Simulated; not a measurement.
Reactions of CH4FNOSi (`N=C(F)O[SiH3]`).

Isolated molecules relaxed with PBE0-D4/def2-TZVP; ΔE leaves out vibrations. CBS: MP2 limit from def2 TZ/QZ plus the TZ coupled-cluster correction, frozen cores. This one scheme is used for every species. For Se outer-core shells are correlated without core-valence functions, which leaves a few kJ/mol of doubt a bond. Scalar relativity is left out up to krypton. One conformer a species, not always the lowest.

(1) Order these by ΔE at CCSD(T)/CBS, lowest first. (Estimate.)
A. `N=C(F)O[SiH3]` + HCl → `N=C(F)Cl` + silanol
B. `N=C(F)O[SiH3]` + `C#C[SeH]` → `C#C[Se][SiH3]` + `N=C(O)F`
C. `N=C(F)O[SiH3]` + `C[CH2][AlH][OH]` → `C[CH2][AlH][O][SiH3]` + `N=C(O)F`
D. `N=C(F)O[SiH3]` + `OC(F)F` → `FC(F)O[SiH3]` + `N=C(O)F`
E. `N=C(F)O[SiH3]` + `[OH][AlH][OH]` → `[OH][Al]([OH])[SiH3]` + `N=C(O)F`

Largest T1 diagnostic: 0.013, for `[OH][Al]([OH])[SiH3]`.

Answers

(1) C (-10.7 kcal/mol), D (-3.5 kcal/mol), B (0.0 kcal/mol), A (+5.6 kcal/mol), E (+13.5 kcal/mol).

Wall-clock times of runs on species here: PBE0-D4/def2-TZVP vibrational analysis (13 runs), 1.5 s to 3.5 min each. They ran on 2 to 4 threads of various AMD EPYC, Arm Neoverse and Intel Xeon processors (where recorded). Some shared hosts; development build.
